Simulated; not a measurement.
# Abstraction of H: CH5BO2 + CHBr2 → CH4BO2 + CH2Br2

Species: CH5BO2 `COBO`, singlet; CHBr2 `Br[CH]Br`, doublet; CH4BO2 `CO[B]O`, doublet; CH2Br2 (dibromomethane) `BrCBr`, singlet. A radical takes H: the energy is the difference in strength between the B–H bond broken and the C–H bond made.

Shapes, held fixed at every level: PBE0-D4/def2-TZVP. Flexible molecules stand in one conformer, not always the lowest. Programs: an electronic-structure code. Electronic energies: no zero-point or thermal term.

Estimate ΔE of this reaction.

The highest level, CCSD(T)/def2-TZVPP, gives ΔE = +38.2 kJ/mol; the levels span +36.1 to +44.2. The column of differences is taken from that level and isn't an error. No measured value is set beside it here. Open shells run unrestricted. Relativity is left out for Br. Outer-core shells of Br are correlated, in sets that cover them unevenly. Core time is wall time times threads, on shared x86 and Arm servers, and rough.

```csv
level,kind,ΔE (kJ/mol),less CCSD(T)/def2-TZVPP,core time (sum over the molecules)
HF/def2-TZVPP,Hartree–Fock,+38.6,+0.4,–
PBE-D4/def2-TZVPP,GGA,+36.1,-2.1,27 s
r2SCAN-D4/def2-TZVPP,meta-GGA,+38.8,+0.6,51 s
wB97M-V/def2-TZVPP,range-separated hybrid,+43.1,+4.9,1.8 min
wB97X-V/def2-TZVPP,range-separated hybrid,+44.2,+6.0,72 s
CCSD/def2-TZVPP,coupled cluster or CI,+39.2,+1.0,–
CCSD(T)/def2-TZVPP,coupled cluster or CI,+38.2,0.0,5.1 min
```

Run times: 23 timed runs behind this (inputs of 4 to 9 atoms) needed 1.2 to 74 s of wall time each (median 8.5 s), on 2 to 4 threads of AMD EPYC 7R13 or Arm Neoverse V1 (where recorded), plus one NVIDIA H100 GPU for one of the runs. Some hosts and some GPUs were shared, so the times are rough. The program was a development build.
